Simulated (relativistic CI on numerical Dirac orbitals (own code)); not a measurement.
**Line list: Electric-dipole lines, Md LXXIV**

Method of calculation: Dirac-Coulomb-Breit CI, KLI orbitals optimised for each configuration, model QED, unscaled Slater integrals (own radial code, finite nucleus).

Configurations in the expansion (outside the closed core [Ne]): 3s²3p⁶3d¹⁰, 3s²3p⁶3d⁹4s, 3s²3p⁶3d⁹4p, 3s²3p⁶3d⁹4d, 3s²3p⁵3d¹⁰4s, 3s²3p⁶3d⁹4f, 3s²3p⁶3d⁸4s², 3s²3p⁵3d¹⁰4p, 3s²3p⁶3d⁸4s4p, 3s²3p⁵3d¹⁰4d, 3s²3p⁶3d⁹5s, 3s²3p⁶3d⁸4s4d, 3s²3p⁶3d⁸4p², 3s²3p⁵3d¹⁰4f, 3s²3p⁵3d⁹4s², 3s3p⁶3d¹⁰4s. Levels of other configurations are missing.

```tsv
λ vac (Å)	Lower	Upper	A (s⁻¹)	gf	Branching (%)
2.3678	3s²3p⁶3d¹⁰ ¹S0 [1]	3s²3p⁵3d¹⁰4d ¹P°1 [70]	5.35e+14	1.35e+00	98.7
2.5203	3s²3p⁶3d¹⁰ ¹S0 [1]	3s²3p⁶3d⁹4f ¹P°1 [60]	1.63e+15	4.66e+00	99.9
2.6580	3s²3p⁶3d¹⁰ ¹S0 [1]	3s²3p⁶3d⁹4f ¹P°1 [51]	1.23e+15	3.91e+00	100.0
2.9637	3s²3p⁶3d⁹4s ³D3 [2]	3s²3p⁵3d⁹4s² ³F°4 [166]	8.75e+13	1.04e+00	95.9
2.9704	3s²3p⁶3d¹⁰ ¹S0 [1]	3s²3p⁵3d¹⁰4s ¹P°1 [15]	1.06e+14	4.19e-01	92.8
5.8441	3s²3p⁶3d⁹4p ³F°3 [21]	3s²3p⁵3d¹⁰4p ³D2 [91]	5.76e+13	1.48e+00	62.8
5.8461	3s²3p⁶3d⁹4s ³D2 [7]	3s²3p⁵3d¹⁰4s ³P°1 [81]	7.12e+13	1.09e+00	63.0
5.8511	3s²3p⁶3d⁹4p ³F°2 [8]	3s²3p⁵3d¹⁰4p ³D1 [84]	7.30e+13	1.12e+00	83.8
6.4152	3s²3p⁵3d¹⁰4s ³P°2 [14]	3s3p⁶3d¹⁰4s ³S1 [88]	7.24e+13	1.34e+00	81.5
7.2009	3s²3p⁶3d⁹4p ³F°4 [10]	3s²3p⁶3d⁹5s ³D3 [82]	3.19e+13	1.73e+00	50.1
7.2064	3s²3p⁶3d⁹4p ³F°3 [21]	3s²3p⁶3d⁹5s ³D2 [87]	3.55e+13	1.38e+00	55.4
13.894	3s²3p⁶3d⁹4p ³P°2 [4]	3s²3p⁵3d¹⁰4p ³P1 [27]	6.25e+12	5.43e-01	92.0
13.938	3s²3p⁶3d⁹4s ¹D2 [3]	3s²3p⁵3d¹⁰4s ¹P°1 [15]	7.99e+12	6.98e-01	7.0
13.959	3s²3p⁶3d⁹4p ³F°3 [5]	3s²3p⁵3d¹⁰4p ³D2 [25]	7.00e+12	1.02e+00	81.0
13.970	3s²3p⁶3d⁹4d ³G4 [17]	3s²3p⁵3d¹⁰4d ³F°3 [66]	5.35e+12	1.10e+00	32.4
13.979	3s²3p⁶3d⁹4s ³D3 [2]	3s²3p⁵3d¹⁰4s ³P°2 [14]	6.70e+12	9.82e-01	88.0
13.991	3s²3p⁶3d⁹4p ³F°4 [10]	3s²3p⁵3d¹⁰4p ³D3 [54]	5.30e+12	1.09e+00	36.1
15.594	3s²3p⁶3d⁹4p ³F°2 [8]	3s²3p⁶3d⁹4d ³F2 [34]	5.22e+12	9.52e-01	49.7
15.631	3s²3p⁶3d⁸4s4p ³G°5 [100]	3s²3p⁶3d⁸4s4d ³H6 [192]	1.43e+13	6.79e+00	99.6
15.652	3s²3p⁶3d⁹4p ³P°2 [4]	3s²3p⁶3d⁹4d ³F3 [19]	4.43e+12	1.14e+00	43.5
15.678	3s²3p⁶3d⁹4p ³F°3 [5]	3s²3p⁶3d⁹4d ³F3 [19]	5.69e+12	1.47e+00	55.8
15.718	3s²3p⁶3d⁹4p ³D°1 [9]	3s²3p⁶3d⁹4d ³F2 [34]	5.03e+12	9.31e-01	47.9
15.755	3s²3p⁶3d⁹4p ³P°2 [4]	3s²3p⁶3d⁹4d ³D2 [18]	7.29e+12	1.36e+00	82.9
15.790	3s²3p⁶3d⁹4p ³F°2 [8]	3s²3p⁶3d⁹4d ³G3 [32]	9.92e+12	2.60e+00	99.4
15.808	3s²3p⁶3d⁹4p ³F°3 [5]	3s²3p⁶3d⁹4d ³G4 [17]	9.85e+12	3.32e+00	99.4
15.823	3s²3p⁵3d¹⁰4p ³D2 [25]	3s²3p⁵3d¹⁰4d ³F°3 [66]	9.99e+12	2.62e+00	60.4
15.911	3s²3p⁶3d⁹4p ³D°1 [9]	3s²3p⁶3d⁹4d ³D1 [33]	8.16e+12	9.30e-01	83.8
15.984	3s²3p⁶3d⁹4p ³P°2 [4]	3s²3p⁶3d⁹4d ³P1 [16]	6.80e+12	7.81e-01	99.1
16.963	3s²3p⁶3d⁸4s² ³F4 [92]	3s²3p⁶3d⁸4s4p ³G°5 [153]	1.16e+13	5.48e+00	99.3
17.056	3s²3p⁶3d⁹4s ³D3 [2]	3s²3p⁶3d⁹4p ³D°3 [13]	4.72e+12	1.44e+00	56.3
17.075	3s²3p⁵3d¹⁰4s ³P°2 [14]	3s²3p⁵3d¹⁰4p ³P2 [57]	4.42e+12	9.65e-01	29.6
17.086	3s²3p⁶3d⁹4s ³D1 [6]	3s²3p⁶3d⁹4p ³D°2 [23]	4.18e+12	9.14e-01	49.1
17.127	3s²3p⁶3d⁹4s ³D2 [7]	3s²3p⁶3d⁹4p ³D°2 [23]	4.31e+12	9.47e-01	50.6
17.131	3s²3p⁶3d⁹4s ¹D2 [3]	3s²3p⁶3d⁹4p ³D°3 [13]	3.66e+12	1.13e+00	43.7
17.193	3s²3p⁶3d⁹4s ³D1 [6]	3s²3p⁶3d⁹4p ³P°1 [22]	7.02e+12	9.33e-01	37.6
17.233	3s²3p⁶3d⁹4s ¹D2 [3]	3s²3p⁶3d⁹4p ¹P°1 [12]	7.14e+12	9.54e-01	9.3
17.240	3s²3p⁶3d⁹4s ³D2 [7]	3s²3p⁶3d⁹4p ³F°3 [21]	8.19e+12	2.55e+00	100.0
17.250	3s²3p⁶3d⁹4s ³D3 [2]	3s²3p⁶3d⁹4p ³F°4 [10]	8.14e+12	3.27e+00	100.0
17.269	3s²3p⁵3d¹⁰4s ³P°2 [14]	3s²3p⁵3d¹⁰4p ³D3 [54]	8.21e+12	2.57e+00	55.9
17.274	3s²3p⁶3d⁹4s ¹D2 [3]	3s²3p⁶3d⁹4p ¹D°2 [11]	6.19e+12	1.38e+00	82.0
35.545	3s²3p⁶3d⁹4d ³G4 [17]	3s²3p⁶3d⁹4f ³H°5 [37]	7.88e+11	1.64e+00	97.2
35.837	3s²3p⁶3d⁹4p ³D°3 [13]	3s²3p⁶3d⁹4d ³F4 [30]	8.48e+11	1.47e+00	72.4
35.960	3s²3p⁶3d⁹4p ³F°3 [21]	3s²3p⁶3d⁹4d ³G4 [48]	1.13e+12	1.97e+00	99.5
35.987	3s²3p⁶3d⁹4p ³F°4 [10]	3s²3p⁶3d⁹4d ³G5 [26]	1.12e+12	2.38e+00	99.5
45.085	3s²3p⁶3d⁹4d ³G5 [26]	3s²3p⁶3d⁹4f ³H°6 [42]	4.17e+11	1.65e+00	99.9
```

Terms are leading LS components. Brackets give the number of a level in order of energy, since labels repeat. The list gives strong lines, with weight on those to low levels, without lines whose two gauges differ by over a factor of 2.5, among the lowest 200 of 455 levels, so that lines to higher ones, which can be the strongest, are missing. Levels whose partners in the same complex of configurations lie outside the list can be far off, and so can their lines. Rates are taken at the computed energies, electric ones in the length gauge.

At this charge energies of transitions that change n are usually good to better than 1 %, and those within a shell (Δn = 0) to a few per cent.

**Question.** From the table, what is the radiative lifetime of 3s²3p⁵3d¹⁰4s ¹P°1?

**Answer.** The listed rates from this level add up to about 1.14e+14 s⁻¹, 100 % of its decay; with all channels τ = 8.80e-15 s.

LS names give the leading component of a level, which can be under half, so a name can repeat, a term be missing and a line seem to break the LS rules.

Run time: the run behind this took 0.63 s (wall time) on one thread (processor not recorded).
